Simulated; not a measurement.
Fr XVI, 72 electrons, occupied as [Xe] 4f14 5d4. All-electron calculation, scalar-relativistic Kohn-Sham, BLYP, spin-polarised, spherical densities, finite nucleus; open shells are filled with parallel spins first (spin-orbit coupling, left out, can overturn this in heavy ions); Fermi nuclear charge, rms radius 5.6951 fm. Program: a radial shooting solver on a logarithmic mesh with Libxc functionals.

Unscreened Slater integrals over Kohn-Sham orbitals (hartree). They are taken over the spin-up orbitals.

integral,value
"F0(5d,5d)",0.98377
"F2(5d,5d)",0.52821
"F4(5d,5d)",0.36349
"F0(5d,5p)",1.0412
"F2(5d,5p)",0.55231
"G1(5d,5p)",0.68941
"G3(5d,5p)",0.43840
"F0(5d,5s)",1.0806
"G2(5d,5s)",0.49365
"F0(5d,4f)",1.2320
"F2(5d,4f)",0.35108
"F4(5d,4f)",0.17459
"G1(5d,4f)",0.10530
"G3(5d,4f)",0.10966
"G5(5d,4f)",0.091303
"F0(5p,5p)",1.1145
"F2(5p,5p)",0.60560
"F0(5p,5s)",1.1667
"G1(5p,5s)",0.78374
"F0(5p,4f)",1.3638
"F2(5p,4f)",0.43706
"G2(5p,4f)",0.14309
"G4(5p,4f)",0.12960
"F0(5s,5s)",1.2309
"F0(5s,4f)",1.4787
"G3(5s,4f)",0.17995
"F0(4f,4f)",2.3122
"F2(4f,4f)",1.1827
"F4(4f,4f)",0.76121
"F6(4f,4f)",0.55349

Derived for the open shells (J is the average intra-shell exchange parameter used in DFT+U). 5d: Racah B = F2/49 - 5 F4/441 = 0.006659 hartree, C = 35 F4/441 = 0.02885 hartree, C/B = 4.33, F4/F2 = 0.688, J = (F2 + F4)/14 = 0.06369 hartree.

The calculation behind this took 0.28 s of wall time on one thread (processor not recorded).
